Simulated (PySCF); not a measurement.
A small calculation by hand: chemical shift, span and skew from a shielding tensor

Al(F)2(OH)(AsH3) (AlAsF₂H₄O), SMILES [AsH3].[OH][Al]([F])[F] (of its parts, which are bonded in the computed structure), neutral, multiplicity 1. Atoms are numbered in the order given.

```xyz
9

Al    -0.0278     0.5649     0.9890
F      1.5280     0.3214     1.5577
F     -1.2164    -0.2897     1.8015
O     -0.4233     2.0273     0.2008
H     -0.5186     2.9008     0.5820
As     0.0400    -0.7157    -1.2047
H      0.3403    -2.1869    -1.2526
H      1.0146    -0.2401    -2.2422
H     -1.2137    -0.7019    -2.0295
```
Charge 0, spin multiplicity 1.

The structure is a stationary point at ωB97X-D3(BJ)/def2-SVP. The geometry has at least one imaginary mode, so it is a saddle point at that level. The structure was generated by enumeration; whether it is a known compound was not checked. Other conformers were not sampled.

GIAO shieldings from PBE0/pcSseg-1 (PySCF), non-relativistic, no solvent. The symmetric part of the tensor of F2 has the principal values 297.9, 311.5, 433.2 ppm. The same nucleus in CFCl3 has σ = 167.2 ppm at this level (PySCF, at its B3LYP-D3(BJ)/def2-TZVP geometry).

Work out the isotropic shielding, the ¹⁹F shift against CFCl3, the span and the skew.


σ(iso) = (σ11 + σ22 + σ33)/3 = 347.5 ppm. δ = σ(ref) − σ(iso) = 167.2 − (347.5) = -180.3 ppm.
Span Ω = σ33 − σ11 = 135.3 ppm. Skew κ = 3(σ(iso) − σ22)/Ω = 0.80. Tumbling in solution averages the tensor to δ; in a static solid the shielding alone would spread this spin-1/2 line over Ω.
